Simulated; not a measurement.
Total energies of Cu(CO)Me (C₂H₃CuO) from the program at r2SCAN-D4/def2-TZVP, gas phase (1 Eh = 27.2114 eV = 2625.5 kJ/mol). The reference geometry is relaxed at PBE-D4/def2-SVP.

```
                 state   geometry  energy (Eh)
      charge 0 singlet  reference  -1793.74128
      charge 1 doublet  reference  -1793.41870
free Cu atom (doublet)          –  -1640.46806
 free C atom (triplet)          –    -37.83292
 free O atom (triplet)          –    -75.05861
 free H atom (doublet)          –     -0.49993
```

(1) Work out the vertical ionisation energy to the doublet.

(2) What is the binding energy per atom against free atoms?

(1) E(charge 1 doublet) − E(charge 0 singlet) = -1793.41870 − (-1793.74128) = 0.32258 Eh = 8.78 eV. For comparison, −ε of the highest occupied level is 5.78 eV at this level, 3.00 eV less.

(2) Atoms: 1 × (-1640.46806) + 2 × (-37.83292) + 1 × (-75.05861) + 3 × (-0.49993) = -1792.69230 Eh. Binding: -1792.69230 − (-1793.74128) = 1.04898 Eh = 28.54 eV, or 4.08 eV for each of 7 atoms (no zero-point energy, no counterpoise term).

Of two timed runs behind this (r2SCAN-D4/def2-TZVP single point; inputs of 7 atoms), the shorter needed 2.4 s of wall time and the longer 4.2 s, on 4 threads of Arm Neoverse V1. The hosts were shared, so the times are rough. The program was a development build.
